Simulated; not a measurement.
B3LYP has the VWN-RPA correlation part, as in Gaussian. 

Cartesian coordinates (Å):
```xyz
15

C      2.5930    -0.3434     0.2633
C      1.4249    -0.8558    -0.1358
C      0.4182    -0.1509    -0.9902
Ge    -1.2075     0.2534     0.0132
O     -2.4440     0.7296    -1.1738
O     -1.7556    -1.1621     0.9344
O     -1.0502     1.5022     1.2783
H      2.9133     0.6596    -0.0389
H      3.2716    -0.9082     0.9077
H      1.1378    -1.8587     0.2021
H      0.8118     0.7910    -1.4035
H      0.0853    -0.7772    -1.8348
H     -3.3392     0.6644    -0.8138
H     -1.8700    -0.9423     1.8695
H     -0.9893     2.3984     0.9222
```
Charge 0, multiplicity 1.

**Question.** What dipole moment, HOMO, HOMO–LUMO gap, vertical ionisation energy (Delta-SCF) and total energy does the program with B3LYP-D3(BJ)/def2-TZVP // B3LYP-D3(BJ)/def2-SVP give?

**Answer.** 
The dipole moment is 1.16 D. The HOMO is -7.08 eV and the HOMO–LUMO gap is 6.65 eV. The vertical ionisation energy (Delta-SCF) is 9.25 eV and the total energy is -2422.0989 Ha.
